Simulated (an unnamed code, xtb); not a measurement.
One start relaxed at several levels (xtb for GFN2-xTB, else the unnamed code in def2-TZVP; the unnamed code runs restricted): CH9NSi2, drawn as CN([SiH3])[SiH3].

```xyz
13

Si    -0.4222    -1.2852     0.9008
C      1.3964     0.5510     0.2138
Si    -0.9791     0.8547    -0.9758
N     -0.0360     0.4249     0.4952
H     -1.8607    -1.4162     1.1781
H      0.3329    -1.6878     2.0968
H     -0.0556    -2.1639    -0.2210
H      1.7132    -0.1056    -0.6288
H      1.6431     1.6053    -0.0373
H      1.9862     0.2874     1.1185
H     -0.6910     2.2464    -1.3535
H     -0.6098    -0.0347    -2.0884
H     -2.4176     0.7235    -0.6983
```
Charge 0, spin multiplicity 1.

Bonds are judged by distance (1.2 times the sum of covalent radii, 1.32 for bridging hydrogen, 1.5 where pieces are held stiffly; atoms across a flat four-ring of two O, N, S or halogen bridges, and doubly bridged s-block atoms, are not joined).

```json
[
 {"level": "GFN2-xTB", "first stationary point": "minimum", "lowering from it (kcal/mol)": "0.0", "final structure": "same bonds", "point group": "Cs", "C–N bonds (Å)": "1.449", "N–Si bonds (Å)": "1.736", "C–H bonds (Å)": "1.090 to 1.095", "lowest mode (cm⁻¹)": "86", "rough cost (core-s, shared machine)": "-"},
 {"level": "PBE", "first stationary point": "minimum", "lowering from it (kcal/mol)": "0.0", "final structure": "same bonds", "point group": "Cs", "C–N bonds (Å)": "1.473", "N–Si bonds (Å)": "1.741", "C–H bonds (Å)": "1.102 to 1.104", "lowest mode (cm⁻¹)": "93", "rough cost (core-s, shared machine)": "500"},
 {"level": "PBE0", "first stationary point": "minimum", "lowering from it (kcal/mol)": "0.0", "final structure": "same bonds", "point group": "Cs", "C–N bonds (Å)": "1.462", "N–Si bonds (Å)": "1.726", "C–H bonds (Å)": "1.095 to 1.096", "lowest mode (cm⁻¹)": "94", "rough cost (core-s, shared machine)": "800"}
]
```

PBE: Another start of this set ends 20.2 kcal/mol lower at this level (C[SiH2]N[SiH3]; C1).
PBE0: Another start of this set ends 20.7 kcal/mol lower at this level (C[SiH2]N[SiH3]; C1).
